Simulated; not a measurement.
The numbers below are computed, except where a source is named.
Valence configurations of Md2+ (all share [Rn]). Level of theory: scalar-relativistic Kohn-Sham, PBE, spin-polarised, spherical densities, finite nucleus; open shells are filled with parallel spins first (spin-orbit coupling, left out, can overturn this in heavy ions); Fermi nuclear charge, rms radius 5.89 fm (estimated from 0.836 A^(1/3) + 0.57 fm) (a radial shooting solver on a logarithmic mesh with Libxc functionals). Energies are relative to 5f13; eigenvalues in eV for spin up.

valence       E (eV)  moment (Bohr magnetons)    e(5f)    e(6d)    e(7p)    e(7s)
5f13           0.000                        1  -20.618        -        -        -
5f12 7s1       5.938                        3  -27.316        -        -  -18.215
5f12 6d1       8.229                        3  -25.710  -14.974        -        -
5f12 7p1      12.360                        3  -29.030        -  -12.756        -
5f11.5 6d1.5  13.277                        4  -28.279  -15.866        -        -
5f11 7s2      16.907                        3  -34.477        -        -  -19.658
5f11 6d2      18.974                        5  -30.866  -16.725        -        -
5f11 6d1 7p1  24.310                        5  -34.304  -19.028  -13.312        -
5f11 7p2      30.366                        5  -37.737        -  -14.780        -
5f9 6d2 7p2   64.997                        9  -48.678  -24.810  -15.605        -

NIST lists [Rn] 5f13 as the ground configuration; this level of theory agrees among the configurations tried. The energies are those of spherical high-spin densities, not of single terms.

Time and hardware: 10 timed runs behind this needed 0.34 to 0.36 s of wall time each (median 0.35 s), on one thread (processor not recorded).
